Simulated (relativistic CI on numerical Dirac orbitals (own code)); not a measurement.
## Electric-dipole lines of Pa LXV

Calculated at this level of theory: Dirac-Coulomb-Breit CI, KLI orbitals optimised for each configuration, a model potential for QED, unscaled Slater integrals (own radial code, finite nucleus).

Configurations in the expansion (outside the closed core [Ne]): 3s2 3p6 3d9, 3s2 3p5 3d10, 3s 3p6 3d10, 3s2 3p6 3d8 4s, 3s2 3p6 3d8 4p, 3s2 3p4 3d10 4s, 3s2 3p6 3d8 4d, 3s2 3p5 3d9 4s, 3s2 3p4 3d10 4p, 3s2 3p6 3d8 4f, 3s2 3p4 3d10 4d, 3s2 3p5 3d9 4p, 3s 3p5 3d10 4s, 3s2 3p6 3d7 4s2, 3s 3p5 3d10 4p, 3s2 3p5 3d9 4d. Levels of other configurations are missing.

```
λ vac (Å)                        Lower                         Upper   A (s⁻¹)  E lower (eV)  E upper (eV)
   3.3757       3s2 3p6 3d9 2D_5/2 [1]  3s2 3p6 3d8 4f 2F°_7/2 [171]  2.34e+14          0.00       3672.82
   3.3865       3s2 3p6 3d9 2D_5/2 [1]  3s2 3p6 3d8 4f 2F°_7/2 [170]  3.92e+14          0.00       3661.14
   3.3868       3s2 3p6 3d9 2D_5/2 [1]  3s2 3p6 3d8 4f 2D°_5/2 [169]  5.12e+14          0.00       3660.85
   3.4028       3s2 3p6 3d9 2D_5/2 [1]  3s2 3p6 3d8 4f 2P°_3/2 [166]  2.54e+14          0.00       3643.61
   3.6992       3s2 3p6 3d9 2D_5/2 [1]   3s2 3p5 3d9 4s 2F°_7/2 [71]  6.06e+13          0.00       3351.66
   17.691    3s2 3p6 3d8 4s 2F_7/2 [7]   3s2 3p5 3d9 4s 2D°_5/2 [76]  5.60e+12       2684.58       3385.41
   17.710    3s2 3p6 3d8 4s 4F_9/2 [6]   3s2 3p5 3d9 4s 4D°_7/2 [75]  5.11e+12       2680.40       3380.48
   23.998  3s2 3p6 3d8 4p 2F°_5/2 [14]    3s2 3p6 3d8 4d 2G_7/2 [69]  3.46e+12       2833.67       3350.32
   24.018  3s2 3p6 3d8 4p 2G°_9/2 [12]    3s2 3p6 3d8 4d 4G_9/2 [64]  2.09e+12       2821.90       3338.12
   24.106  3s2 3p6 3d8 4p 4G°_7/2 [24]   3s2 3p6 3d8 4d 4H_9/2 [100]  3.69e+12       2999.32       3513.64
   24.129  3s2 3p6 3d8 4p 4D°_7/2 [11]    3s2 3p6 3d8 4d 4D_7/2 [58]  2.37e+12       2820.04       3333.89
   24.163  3s2 3p6 3d8 4p 2G°_9/2 [12]   3s2 3p6 3d8 4d 2H_11/2 [59]  3.64e+12       2821.90       3335.03
   24.252  3s2 3p6 3d8 4p 2H°_9/2 [28]  3s2 3p6 3d8 4d 2I_11/2 [109]  3.62e+12       3017.38       3528.61
   27.017    3s2 3p6 3d8 4s 4F_9/2 [6]   3s2 3p6 3d8 4p 4F°_9/2 [36]  1.61e+12       2680.40       3139.31
   27.037    3s2 3p6 3d8 4s 2D_5/2 [8]   3s2 3p6 3d8 4p 2F°_7/2 [40]  2.41e+12       2693.60       3152.17
   27.239    3s2 3p6 3d8 4s 2F_7/2 [7]   3s2 3p6 3d8 4p 2D°_5/2 [38]  2.43e+12       2684.58       3139.76
   27.239    3s2 3p6 3d8 4s 2F_7/2 [7]   3s2 3p6 3d8 4p 2F°_7/2 [37]  1.73e+12       2684.58       3139.75
   27.269    3s2 3p6 3d8 4s 4F_9/2 [6]  3s2 3p6 3d8 4p 4G°_11/2 [35]  2.73e+12       2680.40       3135.08
   27.272   3s2 3p6 3d8 4s 4F_7/2 [15]   3s2 3p6 3d8 4p 4G°_9/2 [47]  2.64e+12       2859.84       3314.47
   27.387   3s2 3p6 3d8 4s 2G_9/2 [20]  3s2 3p6 3d8 4p 2H°_11/2 [56]  2.71e+12       2878.55       3331.26
```

Terms are leading LS components. Brackets give the number of a level in order of energy, since labels repeat. The list gives strong lines, with weight on those to low levels, without lines whose two gauges differ by over a factor of 2.5, among the lowest 200 of 499 levels, so that lines to higher ones, which can be the strongest, are missing. Levels whose partners in the same complex of configurations lie outside the list can be far off, and so can their lines. Rates are taken at the computed energies, electric ones in the length gauge.

At this charge energies of transitions that change n are usually good to better than 1 %, and those within a shell (Δn = 0) to a few per cent.

LS names give the leading component of a level, which can be under half, so a name can repeat, a term be missing and a line seem to break the LS rules.

The run behind this needed 0.9 s of wall time on one thread (processor not recorded).
